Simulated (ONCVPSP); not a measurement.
Building the ONCV potential for boron (BLYP, scalar-relativistic).

ONCVPSP 4.0.1 input, shortened (lines: element, Z, core and valence counts, functional; n l f; lmax; l rc ep ncon nbas qcut; lloc lpopt rc5 dvloc0; l nproj debl; icmod fcfact rcfact), BLYP, scalar-relativistic:

```
  B 5.00    1    2  -106131      upf
    1    0    2.00
    2    0    1.75
    2    1    1.25
    2
    0    1.00    0.00    4    9    7.80
    1    3.85    0.00    4    9    3.50
    2    3.20    0.06    5   10    2.90
    4    5    0.65    3.00
    0    2    2.70
    1    2    1.70
    2    1    2.60
    0    0.00    0.00
```

All-electron outer shells of the reference configuration (BLYP, scalar-relativistic, ld1.x):

| shell | level (eV) | outermost node (bohr) | outermost maximum (bohr) |
| --- | --- | --- | --- |
| 1s | -181.34 | – | 0.21 |
| 2s | -9.43 | 0.46 | 1.50 |
| 2p | -3.65 | – | 1.53 |

Does the generator finish with these settings?

No. ONCVPSP 4.0.1 stopped with "ERROR pspot: first pseudo wave function has node, program will stop": the optimised pseudo-wave of the first projector has a node, so the radial equation cannot be inverted for a potential. It happened in the s channel.

Time and hardware: the ONCVPSP run behind this lasted 0.32 s of wall time on one thread (processor not recorded).
